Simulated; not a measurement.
Lr2+, configuration [Rn] 5f13 6d1 7p1 (not the ground configuration).

All-electron calculation, non-relativistic Kohn-Sham, BLYP, spin-polarised, spherical densities, point nucleus; open shells are filled with parallel spins first (spin-orbit coupling, left out, can overturn this in heavy ions); relativity is left out, which matters for an element this heavy. Program: a radial shooting solver on a logarithmic mesh with Libxc functionals.

Energy parts (eV):
total: -913277.48
kinetic: 913142.31
electron-nucleus: -2165216.53
Hartree: 353083.97
exchange-correlation: -14287.23

Orbitals (lengths in bohr, moments of r in powers of bohr; r(max) is where P^2 peaks):
| orbital | occ. | eigenvalue (eV) | r(max) | <r> | <1/r> | <r^4> |
|---|---|---|---|---|---|---|
| 1s up | 1 | -127041.5 | 0.009745 | 0.01467 | 102.4 | 2.078e-07 |
| 1s down | 1 | -127041.5 | 0.009745 | 0.01467 | 102.4 | 2.078e-07 |
| 2s up | 1 | -22557.94 | 0.05256 | 0.06113 | 24.41 | 0.00003191 |
| 2s down | 1 | -22557.89 | 0.05256 | 0.06113 | 24.41 | 0.00003191 |
| 2p up | 3 | -21910.13 | 0.04061 | 0.05148 | 24.46 | 0.00001964 |
| 2p down | 3 | -21910.09 | 0.04061 | 0.05148 | 24.46 | 0.00001964 |
| 3s up | 1 | -5909.577 | 0.1411 | 0.1509 | 9.710 | 0.0009904 |
| 3s down | 1 | -5909.323 | 0.1410 | 0.1509 | 9.710 | 0.0009904 |
| 3p up | 3 | -5584.340 | 0.1318 | 0.1427 | 9.683 | 0.0008489 |
| 3p down | 3 | -5584.103 | 0.1318 | 0.1427 | 9.683 | 0.0008489 |
| 3d up | 5 | -4976.170 | 0.1022 | 0.1230 | 9.649 | 0.0005287 |
| 3d down | 5 | -4975.983 | 0.1022 | 0.1230 | 9.649 | 0.0005286 |
| 4s up | 1 | -1591.207 | 0.3031 | 0.3156 | 4.499 | 0.01762 |
| 4s down | 1 | -1591.093 | 0.3031 | 0.3156 | 4.499 | 0.01761 |
| 4p up | 3 | -1434.919 | 0.2989 | 0.3132 | 4.430 | 0.01768 |
| 4p down | 3 | -1434.798 | 0.2989 | 0.3132 | 4.430 | 0.01767 |
| 4d up | 5 | -1141.767 | 0.2850 | 0.3057 | 4.297 | 0.01729 |
| 4d down | 5 | -1141.624 | 0.2850 | 0.3057 | 4.297 | 0.01728 |
| 4f up | 7 | -730.6945 | 0.2364 | 0.2858 | 4.099 | 0.01509 |
| 4f down | 7 | -730.4871 | 0.2365 | 0.2858 | 4.099 | 0.01508 |
| 5s up | 1 | -367.8420 | 0.6049 | 0.6320 | 2.163 | 0.2765 |
| 5s down | 1 | -367.0963 | 0.6048 | 0.6319 | 2.163 | 0.2763 |
| 5p up | 3 | -302.8534 | 0.6178 | 0.6521 | 2.076 | 0.3217 |
| 5p down | 3 | -302.0968 | 0.6176 | 0.6520 | 2.076 | 0.3215 |
| 5d up | 5 | -186.6110 | 0.6477 | 0.7047 | 1.883 | 0.4711 |
| 5d down | 5 | -185.8348 | 0.6475 | 0.7046 | 1.883 | 0.4708 |
| 5f up | 7 | -46.0133 | 0.7312 | 0.9001 | 1.453 | 1.714 |
| 5f down | 6 | -45.2098 | 0.7310 | 0.8999 | 1.453 | 1.713 |
| 6s up | 1 | -65.3506 | 1.285 | 1.412 | 0.9129 | 7.100 |
| 6s down | 1 | -64.5503 | 1.284 | 1.412 | 0.9132 | 7.098 |
| 6p up | 3 | -46.7786 | 1.395 | 1.570 | 0.8144 | 11.35 |
| 6p down | 3 | -45.9725 | 1.394 | 1.571 | 0.8146 | 11.36 |
| 6d up | 1 | -20.2206 | 1.796 | 2.184 | 0.5778 | 49.13 |
| 6d down | 0 | -19.4224 | 1.796 | 2.184 | 0.5778 | 48.86 |
| 7p up | 1 | -12.7526 | 3.598 | 3.935 | 0.3158 | 420.0 |

The highest occupied level is 7p up at -12.753 eV. The configuration is held as typed, so some empty levels lie below it. The electron density at the nucleus is 7.917e+05 e/bohr^3. Virial ratio -V/T = 2.00015. Spin moment in Bohr magnetons: 3. The spin density at the nucleus is -0.9612 e/bohr^3 (1s -0.0246, 2s -0.1326, 3s -0.2192, 4s -0.0602, 5s -0.4149, 6s -0.1096).

The calculation behind this needed 0.28 s of wall time on one thread (processor not recorded).
